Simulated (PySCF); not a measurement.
Two species compared at the same levels of theory.

First species: TeF2Me2, C₂H₆F₂Te.
SMILES: `C[Te](C)(F)F`

Second species: Sn(OEt)Me3, C5H14OSn.
Structure used (PBE0-D3(BJ)/def2-SVP), in Å, numbered top down from 1:
```xyz
21
C5H14OSn angstrom
Sn    -0.1895    0.3554   -0.9350
O     -0.1898    0.3016    1.0699
C      0.3792   -0.7734    1.7549
C      0.2497   -0.5447    3.2463
H     -0.1118   -1.7367    1.4929
H      1.4550   -0.9032    1.5016
H      0.6804   -1.3806    3.8199
H      0.7666    0.3832    3.5344
H     -0.8107   -0.4386    3.5221
C      1.8678    0.3679   -1.5593
H      1.9418    0.6197   -2.6274
H      2.3281   -0.6168   -1.3960
H      2.4209    1.1200   -0.9788
C     -1.2130    2.1890   -1.3433
H     -1.3767    2.3119   -2.4235
H     -0.6203    3.0361   -0.9710
H     -2.1857    2.1861   -0.8317
C     -1.2518   -1.3872   -1.6128
H     -1.4808   -1.2996   -2.6850
H     -2.1949   -1.4806   -1.0559
H     -0.6512   -2.2935   -1.4520
```

Levels: B3LYP/def2-SVPD for HOMO energy, LUMO energy, HOMO–LUMO gap and static isotropic polarisability; TDDFT B3LYP/def2-SVPD for lowest singlet excitation; TDA B3LYP/def2-SVPD for lowest triplet excitation (Tamm–Dancoff). Geometries: PBE0-D3(BJ)/def2-SVP. Each structure is a single optimised conformer of the isolated species (atoms past krypton carry core potentials, spin–orbit coupling is left out). Electronic properties by PySCF.

Which of the two has the higher HOMO–LUMO gap, and by how much?

The first: 6.90 eV against 6.44 eV, a difference of 0.46 eV.

Which has the higher HOMO energy?

The second: -6.73 eV against -8.13 eV, a difference of 1.40 eV.

Which has the higher S1 energy?

The first: 6.24 eV against 5.66 eV, a difference of 0.58 eV.

Which of the two has the higher static isotropic polarisability, and by how much?

The second: 109.0 au against 67.4 au, a difference of 41.6 au.

Which has the higher T1 energy?

The second: 5.42 eV against 5.18 eV, a difference of 0.24 eV.

Which of the two has the higher LUMO energy, and by how much?

The second: -0.29 eV against -1.23 eV, a difference of 0.94 eV.

On the first: No computed singlet falls in the visible range (750 to 380 nm, 1.65 to 3.26 eV); S1 lies 2.98 eV above its blue end. The vertical singlet–triplet gap S1 − T1 is 1.06 eV (TDDFT singlet less Tamm–Dancoff triplet; S1: HOMO→LUMO, weight 0.96; T1: HOMO→LUMO, weight 0.96). Atoms past krypton carry effective core potentials; spin–orbit coupling is left out.

On the second: In wavenumbers S1 is 45700 cm⁻¹ (1 eV = 8065.54 cm⁻¹). The polarisability is 16.15 Å³ as a volume (1 au = 0.148185 Å³). Atoms past krypton carry effective core potentials; spin–orbit coupling is left out.

Cost: of two timed runs behind this (TDDFT B3LYP/def2-SVPD; inputs of 11 to 21 atoms), the shorter took 76 s of wall time and the longer 4.2 min, on one thread of Intel Xeon at 2.5 GHz (where recorded). Some hosts were shared with other jobs.
